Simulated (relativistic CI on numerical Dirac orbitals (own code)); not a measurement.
**Slater and spin-orbit integrals, No⁵⁵⁺**

Method of calculation: Dirac-Coulomb-Breit CI, separate exchange-only KLI orbitals for each configuration, a model potential for QED, unscaled Slater integrals (own radial code, finite nucleus).

Slater integrals F^k, G^k are unscaled and averaged over j, outside the closed core [Ar] 3d10; ζ comes from projecting the Hamiltonian with its Breit term on Σ l·s of the shell.

- 4s²4p⁶4d¹⁰4f: ζ(4f) = 63970 cm⁻¹; <r>(4f) = 0.2534, <r^2>(4f) = 0.07263 (bohr units).
- 4s²4p⁶4d⁹4f²: ζ(4d) = 294090, F^2(4f,4f) = 422100, F^4(4f,4f) = 277640, F^6(4f,4f) = 203880, F^2(4d,4f) = 365040, F^4(4d,4f) = 236430, G^1(4d,4f) = 357490, G^3(4d,4f) = 251380, G^5(4d,4f) = 186180, ζ(4f) = 63585 cm⁻¹; <r>(4d) = 0.2758, <r^2>(4d) = 0.08716, <r>(4f) = 0.2537, <r^2>(4f) = 0.07281 (bohr units).
- 4s²4p⁵4d¹⁰4f²: ζ(4p) = 2.639e+06, F^2(4f,4f) = 422080, F^4(4f,4f) = 277620, F^6(4f,4f) = 203860, F^2(4p,4f) = 371860, G^2(4p,4f) = 287060, G^4(4p,4f) = 212530, ζ(4f) = 63417 cm⁻¹; <r>(4p) = 0.2724, <r^2>(4p) = 0.08453, <r>(4f) = 0.2537, <r^2>(4f) = 0.07282 (bohr units).

Averages of the first 10 configurations, taken without configuration mixing, which lowers the lowest level and can move excited configurations by several eV; other configurations of the list can lie among them:

| Configuration | Parity | States | Average energy above the lowest level (eV) |
| --- | --- | --- | --- |
| 4s²4p⁶4d¹⁰4f | odd | 14 | 16.7 |
| 4s²4p⁶4d⁹4f² | even | 910 | 418.7 |
| 4s²4p⁵4d¹⁰4f² | odd | 546 | 949.8 |
| 4s²4p⁶4d¹⁰5s | even | 2 | 638.5 |
| 4s²4p⁴4d¹⁰4f³ | odd | 5460 | 1884.5 |
| 4s²4p⁶4d¹⁰5p | odd | 6 | 866.5 |
| 4s4p⁶4d¹⁰4f² | even | 182 | 1480.8 |
| 4s²4p⁶4d⁹4f5s | odd | 280 | 1035.6 |
| 4s²4p⁶4d⁸4f²5s | even | 8190 | 1436.8 |
| 4s²4p⁶4d¹⁰5d | even | 10 | 1097.3 |

Timing: the calculation behind this took 1.1 s of wall time on one thread (processor not recorded).
